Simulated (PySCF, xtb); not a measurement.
Al(Me)2(OH)(OH2) (C2H9AlO2), SMILES O.[CH3][Al]([CH3])[OH] (of its parts, which are bonded in the computed structure), neutral, multiplicity 1. The values are those of a single conformer.

Harmonic wavenumbers (cm⁻¹) from xtb 6.7.1 with GFN2-xTB at its own minimum, in rising order: 82, 89, 102, 109, 130, 143, 155, 184, 231, 278, 298, 376, 413, 510, 523, 530, 612, 627, 658, 865, 1340, 1351, 1414, 1486, 1494, 1497, 1508, 2920, 2941, 2943, 2951, 2965, 2970, 3554, 3586, 3801.

### Question
What does PBE-D3(BJ)/def2-SVP (PySCF 2.14.0) give at its own minimum? (The exact figures need the calculation; the answer reports its results.)

### Answer
77, 104, 133, 149, 170, 198, 256, 301, 362, 435, 526, 533, 573, 597, 654, 659, 680, 722, 747, 986, 1168, 1171, 1376, 1381, 1386, 1389, 1543, 2953, 2957, 3043, 3046, 3047, 3055, 3059, 3716, 3808. Paired by order, the mean absolute difference is 104 cm⁻¹ and the zero-point energies are 65.2 and 67.1 kcal/mol.
